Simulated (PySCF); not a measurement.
Screening by computed properties: pick the candidate that meets the target.

Each SMILES stands for a single optimised conformer of the isolated species, non-relativistic unless stated; the electronic structure was computed with PySCF and density fitting.

The conformers computed, where there is a choice (atom-mapped SMILES and torsion angles):
- `[CH3:1][O:2][SiH2:3]/[CH:4]=[CH:5]/[CH:6]=[CH:7]\[Cl:8]`: C1–O2–Si3–C4 180°, O2–Si3–C4–C5 180°, C4–C5–C6–C7 180°
- `[CH3:1]/[N:2]=[CH:3]\[c:4]1[cH:5][cH:6][n:7][cH:8][cH:9]1`: N2–C3–C4–C5 -50°

The conformers of `N#C[C@@H]1C[SiH2][SiH2][C@@H]1F`, `N#C[Si@@H]1[SiH2]CC[C@H]1F` and `N#C[Si@@H]1CCC[Si@@H]1F` aren't listed.

Question: Wanted: lowest singlet excitation below 5.6 eV (TDDFT wB97X-D/def2-SVPD) and static isotropic polarisability below 110 au (wB97X-D/def2-SVPD), at GFN2-xTB geometries. Which candidate meets both?
A. `P#CN1C=CC=C1`
B. `[C@H]1([SiH2][C@@H](F)[Si@H]1C#N)C`
C. `N#C[C@@H]1C[SiH2][SiH2][C@@H]1F`
D. `CO[SiH2]/C=C/C=C\Cl`

Answer: A. Computed values:
| species | lowest singlet excitation | static isotropic polarisability |
| --- | --- | --- |
| P#CN1C=CC=C1 | 3.63 eV | 93.2 au |
| CO[SiH2]/C=C/C=C\Cl | 5.23 eV | 113.3 au |
| [C@H]1([SiH2][C@@H](F)[Si@H]1C#N)C | 5.89 eV | 99.8 au |
| N#C[C@@H]1C[SiH2][SiH2][C@@H]1F | 6.69 eV | 102.6 au |

Question: Wanted: lowest triplet excitation (Tamm–Dancoff) between 3.4 eV and 5.3 eV (TDA wB97X-D/def2-SVPD) and HOMO–LUMO gap below 10 eV (wB97X-D/def2-SVPD), at GFN2-xTB geometries. Which candidate meets both?
A. `N#C[Si@@H]1[SiH2]CC[C@H]1F`
B. `CO[SiH2]/C=C/C=C\Cl`
C. `N#C[C@@H]1C[SiH2][SiH2][C@@H]1F`
D. `C[C@@H]1[SiH2][C@@H](F)[Si@H]1C#N`
E. `C/N=C\c1ccncc1`
F. `N#C[Si@@H]1CCC[Si@@H]1F`

Answer: E. Computed values:
```csv
species,lowest triplet excitation (Tamm–Dancoff),HOMO–LUMO gap
CO[SiH2]/C=C/C=C\Cl,3.02 eV,8.80 eV
C/N=C\c1ccncc1,3.74 eV,9.23 eV
N#C[Si@@H]1CCC[Si@@H]1F,5.06 eV,10.29 eV
C[C@@H]1[SiH2][C@@H](F)[Si@H]1C#N,5.47 eV,10.45 eV
N#C[Si@@H]1[SiH2]CC[C@H]1F,5.65 eV,10.81 eV
N#C[C@@H]1C[SiH2][SiH2][C@@H]1F,6.03 eV,11.27 eV
```

Timing: 7 timed runs behind this (TDDFT wB97X-D/def2-SVPD; inputs of 11 to 17 atoms) took 20 s to 2.2 min of wall time each (median 71 s), on one thread of various Arm Neoverse and Intel Xeon processors (where recorded). Some hosts were shared, so the times are rough.
